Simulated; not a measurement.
A set of 12 reactions (ligand exchange), with CCSD(T)/CBS values in kJ/mol:

```csv
reaction,ΔE
`C[CH2][AlH][SiH3]` + `CC(=N)Cl` → `C/C(Cl)=N\[SiH3]` + `C[CH2][AlH2]`,-22.0
`[SiH3][SiH2][SiH2][SiH2][GeH3]` + NH₃ → `N[SiH2][SiH3]` + `[SiH3][SiH2][GeH3]`,-16.8
`C[SiH2]B(O)O` + `FC(F)(F)[SeH]` → `OB(O)[Se]C(F)(F)F` + `C[SiH3]`,-89.7
`B[CH2][AlH][GeH3]` + `CN[SiH2]Cl` → `BN(C)[SiH2]Cl` + `[CH3][AlH][GeH3]`,-97.9
`C[BH][Ga]([NH2])[OH]` + `[SiH3]N[SiH3]` → `CBN([SiH3])[SiH3]` + `[NH2][GaH][OH]`,-131.1
`[SiH3]P` + CH₃OH → `CO[SiH3]` + PH₃,-66.9
`[SiH3][NH][SbH2]` + `N[SiH](O)F` → `N[SiH](F)[O][SbH2]` + `N[SiH3]`,-19.7
`[NH2][MgH]` + `CNC` → `C[N](C)[MgH]` + NH₃,10.4
`N#CB(F)Cl` + `O[SiH3]` → `FB(Cl)O[SiH3]` + `C#N`,-104.1
`O=C=[N][SnH2][Cl]` + CH₃SH → `C[S][SnH2][Cl]` + `N=C=O`,-15.5
`[OH][Sn][Cl]` + H₂S → `[OH][Sn][SH]` + HCl,35.9
`O[SiH2]C[Si](O)(O)O` + `C=C[SiH](O)O` → `C=C[SiH](O)O[SiH2]O` + `C[Si](O)(O)O`,-105.7
```

Computed with an electronic-structure code on PBE0-D4/def2-TZVP structures; ΔE is electronic, products minus reactants. CBS: MP2 limit from def2 TZ/QZ plus the TZ coupled-cluster correction, frozen cores. This one scheme is used for every species. Functionals use def2-TZVPP. B3LYP here is the variant with VWN-RPA as its local correlation; programs differ in this. Elements past krypton have def2 core potentials. For Ga, Ge, Mg, Sb, Se, Sn outer-core shells are correlated without core-valence functions, which leaves a few kJ/mol of doubt a bond. Scalar relativity is left out up to krypton. Each species was taken in one conformer, which may not be the lowest.

Question: Give the mean, mean absolute and largest difference (level minus CCSD(T)/CBS, kJ/mol) for: r2SCAN-D4, B3LYP-D4, ωB97M-V, PBE, r2SCAN, PBE0, B3LYP, MP2/def2-TZVPP, SCS-MP2/def2-TZVPP, CCSD/def2-TZVPP, CCSD(T)/def2-TZVPP, HF/def2-QZVPP, MP2/def2-QZVPP, SCS-MP2/def2-QZVPP. (Best estimate.)

Answer: Computed: 
| level | mean | mean absolute | largest |
| --- | --- | --- | --- |
| r2SCAN-D4 | 0.8 | 3.0 | -5.8 |
| B3LYP-D4 | -1.8 | 2.3 | -5.2 |
| ωB97M-V | -1.2 | 2.8 | -6.6 |
| PBE | 6.7 | 9.1 | 17.1 |
| r2SCAN | 0.9 | 2.9 | -5.2 |
| PBE0 | 4.8 | 5.8 | 13.0 |
| B3LYP | -0.7 | 4.9 | -17.5 |
| MP2/def2-TZVPP | -2.6 | 4.6 | -9.8 |
| SCS-MP2/def2-TZVPP | -3.1 | 5.4 | -11.9 |
| CCSD/def2-TZVPP | -0.5 | 3.0 | 9.5 |
| CCSD(T)/def2-TZVPP | 0.0 | 2.2 | 6.6 |
| HF/def2-QZVPP | -6.8 | 14.6 | -36.2 |
| MP2/def2-QZVPP | -2.8 | 3.7 | -12.1 |
| SCS-MP2/def2-QZVPP | -3.3 | 5.0 | -12.4 |

The largest T1 diagnostic in the set is 0.018, for `N=C=O` (customary mark 0.02).

CCSD(T)/CBS is a level of theory with its own doubt, and the functionals carry their triple-zeta basis error, so these figures describe this set and don't rank the functionals.

Wall times of runs on species here (2 to 17 atoms): PBE0-D4/def2-TZVPP single point (47 runs), 0.2 to 10 s each on 2 to 4 threads, plus one NVIDIA H100 GPU for 5 of the runs; B97M-V/def2-TZVPP single point (41 runs), 0.55 to 15 s each on 2 to 4 threads, plus one NVIDIA H100 GPU for 2 of the runs; CCSD(T)/def2-TZVPP single point (47 runs), 0.25 s to 5.7 min each on 2 to 4 threads, plus one NVIDIA H100 GPU for 12 of the runs; PBE0-D4/def2-TZVP vibrational analysis (39 runs), 1.5 s to 5.9 min each on 2 to 4 threads, plus one NVIDIA H100 GPU for 2 of the runs. They ran on various AMD EPYC, Arm Neoverse and Intel Xeon processors (where recorded). Some hosts and some GPUs were shared, and the program was a development build.
